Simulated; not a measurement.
All-electron atom: Mg in [Ne] 3s2 (the NIST ground configuration). Method: scalar-relativistic Kohn-Sham, PBE, spin-polarised, spherical densities, finite nucleus; Fermi nuclear charge, rms radius 3.057 fm; computed with a radial shooting solver on a logarithmic mesh with Libxc functionals.

Unscreened Slater integrals over Kohn-Sham orbitals (eV). They are taken over the spin-up orbitals.

\begin{tabular}{lr}
integral & value \\ \hline
F0(3s,3s) & 7.8248 \\
F0(3s,2p) & 10.515 \\
G1(3s,2p) & 0.55339 \\
F0(3s,2s) & 10.500 \\
G0(3s,2s) & 0.42699 \\
F0(3s,1s) & 11.150 \\
G0(3s,1s) & 0.18052 \\
F0(2p,2p) & 36.566 \\
F2(2p,2p) & 16.500 \\
F0(2p,2s) & 35.841 \\
G1(2p,2s) & 21.528 \\
F0(2p,1s) & 52.388 \\
G1(2p,1s) & 6.4429 \\
F0(2s,2s) & 35.495 \\
F0(2s,1s) & 50.439 \\
G0(2s,1s) & 3.8540 \\
F0(1s,1s) & 196.18 \\
\end{tabular}

Timing: the calculation behind this took 0.16 s of wall time on one thread of Intel Xeon Platinum 8259CL. The host was shared with other jobs, which can slow a run.
